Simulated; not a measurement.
Species: Ds72+. Configuration: [Kr] 5s2 (not the ground configuration). All-electron calculation, Dirac Kohn-Sham, BLYP, spin-unpolarised, spherical densities, finite nucleus; Fermi nuclear charge, rms radius 6.05 fm (estimated from 0.836 A^(1/3) + 0.57 fm). Program: a radial shooting solver on a logarithmic mesh with Libxc functionals.

Radial electron density D(r) = 4 pi r^2 rho(r):

r (bohr)   D(r) (e/bohr)
0.0007472          48.66
0.0009576          63.27
0.001227           80.92
0.001572           101.5
0.002015           124.5
0.002603           149.0
0.003336           171.2
0.004274           188.2
0.005477           196.5
0.007019           194.1
0.008995           182.4
0.01153            169.1
0.01477            165.7
0.01893            180.3
0.02426            206.1
0.03108            219.5
0.03983            201.7
0.05145            170.7
0.06593            173.0
0.08449            200.7
0.1083             185.3
0.1387             118.9
0.1778             74.46
0.2278             57.07
0.292              33.24
0.3741             15.92
0.4794             5.611
0.6144            0.7474
0.7873           0.02505
1.009          0.0001448

D(r) has 3 maxima, at r = 0.00584, 0.0308, 0.0908 bohr, and minima at 0.0137, 0.0575 bohr, inside which lie 2.22, 10.63 electrons.

Cost: the run behind this needed 0.07 s (wall time) on one thread (processor not recorded).
